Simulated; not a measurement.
Reactions of `C=C[SiH](F)[SiH2]F`.

Computed with an electronic-structure code on PBE0-D4/def2-TZVP structures; ΔE is electronic, products minus reactants. CCSD(T)/CBS is the MP2 limit (def2-TZVPP, def2-QZVPP) plus CCSD(T) − MP2 in def2-TZVPP, frozen cores. This one scheme is used for every species. Functionals use def2-TZVPP. B3LYP here is the variant with VWN-RPA as its local correlation; programs differ in this. For Br outer-core shells are correlated without core-valence functions, which leaves a few kJ/mol of doubt a bond. Scalar relativity is left out up to krypton. One conformer a species, not always the lowest.

| reaction | PBE0-D4 (kcal/mol) | B3LYP-D4 (kcal/mol) |
| --- | --- | --- |
| `C=C[SiH](F)[SiH2]F` + `F[Si](F)(F)S` → `C=CS[Si](F)(F)F` + `F[SiH2][SiH2]F` | 11.7 | 11.6 |
| `C=C[SiH](F)[SiH2]F` + `O[SiH3]` → `C=C[SiH](F)O[SiH3]` + `F[SiH3]` | -32.3 | -36.0 |
| `C=C[SiH](F)[SiH2]F` + HBr → `F[SiH2][SiH](F)Br` + `C=C` | -22.0 | -21.8 |
| `C=C[SiH](F)[SiH2]F` + `S[SiH2]Cl` → `C=C[SiH](F)S[SiH2]Cl` + `F[SiH3]` | -21.3 | -22.2 |
| `C=C[SiH](F)[SiH2]F` + `N#C[SiH](F)Cl` → `N#C[SiH](Cl)[SiH2]F` + `C=C[SiH](F)F` | -6.4 | -6.3 |
| `C=C[SiH](F)[SiH2]F` + `C=CCS` → `C=CCSC=C` + `F[SiH2][SiH2]F` | 6.7 | 7.1 |

(1) Give the CCSD(T)/CBS values in the same order. (Estimate.)

Largest T1 diagnostic: 0.012, for `N#C[SiH](Cl)[SiH2]F`.

Results:

(1) The calculation gave: 12.2, -36.9, -22.6, -23.3, -6.4, 7.7 kcal/mol.

Wall-clock times of runs on species here: PBE0-D4/def2-TZVP vibrational analysis (12 runs), 3.5 s to 3.5 min each. They ran on 2 to 4 threads of AMD EPYC 7R13 or AMD EPYC 9R45 (where recorded), plus one NVIDIA H100 GPU for one of the runs. Some shared hosts and GPUs; development build.
